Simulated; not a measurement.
Program: an electronic-structure code.

input.yaml

```yaml
crystal:
  lattice:
    - [0.0, 5.43, 5.43]
    - [5.43, 0.0, 5.43]
    - [5.43, 5.43, 0.0]
  atoms:
    - { symbol: Si, position: [0.00134443, 0.00158835, -0.01016478] }
    - { symbol: Si, position: [0.12247609, 0.12269781, 0.1199357] }
    - { symbol: Si, position: [-0.00831447, -0.00810756, 0.49136695] }
    - { symbol: Si, position: [0.11585971, 0.11606285, 0.61552262] }
    - { symbol: Si, position: [0.01743024, 0.49389642, -0.00669936] }
    - { symbol: Si, position: [0.16426637, 0.60761644, 0.10698841] }
    - { symbol: Si, position: [0.00140908, 0.49032126, 0.50098614] }
    - { symbol: Si, position: [0.12249208, 0.62046175, 0.62210924] }
    - { symbol: Si, position: [0.4936722, 0.01769578, -0.00668449] }
    - { symbol: Si, position: [0.60741594, 0.16448966, 0.10706931] }
    - { symbol: Si, position: [0.49013846, 0.00163671, 0.50097058] }
    - { symbol: Si, position: [0.62025449, 0.12271724, 0.62212098] }
    - { symbol: Si, position: [0.5231287, 0.52341358, 0.02263773] }
    - { symbol: Si, position: [0.65018374, 0.65046314, 0.14971324] }
    - { symbol: Si, position: [0.49369197, 0.49392288, 0.51698581] }
    - { symbol: Si, position: [0.60733742, 0.60761619, 0.66384097] }
    - { symbol: Si, position: [0.78870405, 0.78877, 0.28848325] }
basis:
  ecutwfc: 420.0
kpoints:
  mp_grid: { grid: [2, 2, 2] }
hamiltonian:
  xc: pbe
  pseudopotentials: { kind: paw, paw: { folder: soft_1 } }
scf:
  occupations: { method: gaussian, width: 0.05 }
  lower_state_search: "off"
  max_iter: 98
neb:
  images: 7
  f_tol: 0.05
  initial_path: idpp
  max_iterations: 8
  optimiser: lbfgs
  final_atoms:
    - { symbol: Si, position: [-0.00803363, -0.0079031, 0.02445666] }
    - { symbol: Si, position: [0.12253482, 0.12275073, 0.1346152] }
    - { symbol: Si, position: [0.00122286, 0.0015131, 0.50684517] }
    - { symbol: Si, position: [0.1160461, 0.11621321, 0.65160906] }
    - { symbol: Si, position: [0.01810113, 0.4940048, -0.00497683] }
    - { symbol: Si, position: [0.12324784, 0.62073643, 0.13439688] }
    - { symbol: Si, position: [0.00136485, 0.49050115, 0.50659773] }
    - { symbol: Si, position: [0.16413925, 0.60754334, 0.62076801] }
    - { symbol: Si, position: [0.49380558, 0.01821334, -0.00482749] }
    - { symbol: Si, position: [0.62061806, 0.12342762, 0.13440861] }
    - { symbol: Si, position: [0.49029942, 0.00161175, 0.50658303] }
    - { symbol: Si, position: [0.60726159, 0.1644113, 0.62094944] }
    - { symbol: Si, position: [0.4944622, 0.49463415, -0.00547951] }
    - { symbol: Si, position: [0.65099903, 0.65110875, 0.04870558] }
    - { symbol: Si, position: [0.52303269, 0.52329412, 0.43025459] }
    - { symbol: Si, position: [0.60737634, 0.60747513, 0.62062638] }
    - { symbol: Si, position: [6.7887001, 6.78911852, 6.63293098] }
  order_check: true
```

Run as:

```bash
$ dft run input.yaml --threads 1 --pin off --max-ram 3072MiB --backend cpu --events-out ev --progress --plain --runs-dir out
```

Problem. What happens when this is run?

Solution. The program refused the input.

```
Error: invalid value for `neb.initial_path`: `idpp` did not settle the starting band: after 5000 iterations on the pair potential its largest force is 3.547e-1 Å⁻³, and it stops at 1.000e-2 Å⁻³, so the band may be unfit to solve: list the band (`initial_path: {images: [...]}`), with any atoms that meet on one line set off it, or try another count of neb.images
```

Timing: a run of the PBE path search behind this (17 atoms in its input) lasted 25 s of wall time on one thread of Intel Xeon Platinum 8488C (Sapphire Rapids), with a peak memory of 0.11 GiB. The host was shared with other jobs. The program was a development build.
